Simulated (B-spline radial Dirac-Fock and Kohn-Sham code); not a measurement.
# The Bk-like isoelectronic sequence (97 electrons), Z = 97 to 103

These are calculated numbers from a radial finite-basis atomic code; the model is relaxed Dirac-Fock hole states (ΔSCF) with Breit and QED corrections and a finite nucleus. Binding energies in eV, tabulated ground configurations. The model has no electron correlation.

| ion | configuration | 1s | 3p1/2 | 5s | 5d3/2 | outermost level | NIST ionisation energy |
| --- | --- | --- | --- | --- | --- | --- | --- |
| Bk | [Rn] 5f9 7s2 | 131553.4 | 6151.4 | 409.0 | 139.2 | 5.13 (7s) | 6.19785 |
| Cf⁺ | [Rn] 5f10 7s1 | ? | ? | ? | ? | ? | ? |
| Es²⁺ | [Rn] 5f11 | 138412.5 | 6586.4 | 458.6 | 167.2 | 22.60 (5f) | 22.7 ± 0.4 |
| Fm³⁺ | [Rn] 5f11 | 141956.5 | 6822.8 | 494.5 | 190.9 | 39.64 (5f) | 39.3 ± 0.4 |
| Md⁴⁺ | [Rn] 5f11 | 145578.8 | 7067.3 | 533.0 | 216.5 | 58.57 (5f) | 54.1 ± 1.9 |
| No⁵⁺ | [Rn] 5f11 | 149278.8 | 7319.7 | 573.7 | 244.0 | 79.20 (5f) | 74 ± 2 |
| Lr⁶⁺ | [Rn] 5f11 | 153053.4 | 7580.3 | 616.6 | 273.1 | 101.4 (5f) | 96 ± 2 |

Q: Fill in the row of Cf⁺.

A: 1s 134946.7, 3p1/2 6365.6, 5s 433.0, 5d3/2 152.6, outermost 11.24 (7s), NIST 12 ± 0.4 eV.

NIST's values are for the lowest levels; a dash marks a value that is missing or belongs to another shell. Their kind here: measured, semi-empirical, theoretical. Where a p, d or f shell is open in either ion the computed value averages over both j values and all terms, while the table refers to the lowest levels; that difference holds spin-orbit splitting (largest in heavy or highly charged ions), term energies where several electrons share open shells, and correlation, and it can reach 10 % or more.
